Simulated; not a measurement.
def2 core potentials replace the inner electrons of Sn.

Z-matrix (Å, degrees):
```
Sn
O 1 1.9990
Sn 2 1.9912 1 118.72
O 3 1.9943 2 104.94 1 54.38
Sn 4 1.9945 3 118.42 2 -54.82
O 5 1.9892 4 104.89 3 54.76
O 3 1.9949 2 104.54 1 -55.38
Sn 7 1.9945 3 118.33 2 54.86
O 8 1.9931 7 104.83 3 -54.81
O 8 1.9942 9 104.97 1 -54.89
H 3 1.7003 2 114.20 1 179.68
H 5 1.7006 6 114.51 1 -179.53
H 8 1.7006 9 114.03 1 179.99
C 1 2.1617 2 115.22 3 -174.24
H 14 1.0977 1 107.46 2 -63.43
H 14 1.0995 15 108.94 1 112.59
C 14 1.5007 15 113.07 16 126.46
C 17 1.4031 14 120.69 15 11.37
H 18 1.0931 17 119.46 14 -0.64
C 18 1.3968 19 119.82 17 179.97
H 20 1.0925 18 119.67 19 -0.19
C 20 1.3967 21 120.16 18 -179.94
H 22 1.0924 20 120.22 21 0.03
C 22 1.3986 23 120.23 20 -179.67
H 24 1.0925 22 120.09 23 0.25
C 24 1.3946 25 119.60 22 -179.62
H 26 1.0928 24 119.94 25 1.62
```
Charge 0, spin multiplicity 1.

### Question
What is the computed total energy, HOMO–LUMO gap, HOMO, LUMO and dipole moment (CAM-B3LYP-D3(BJ)/def2-SVP // B3LYP-D3(BJ)/def2-SVP run with an electronic-structure code)?

### Answer

```json
{
 "total_energy": "-1580.5808 Ha",
 "HOMO–LUMO gap": "7.28 eV",
 "HOMO": "-8.07 eV",
 "LUMO": "-0.79 eV",
 "dipole_moment": "1.28 D"
}
```
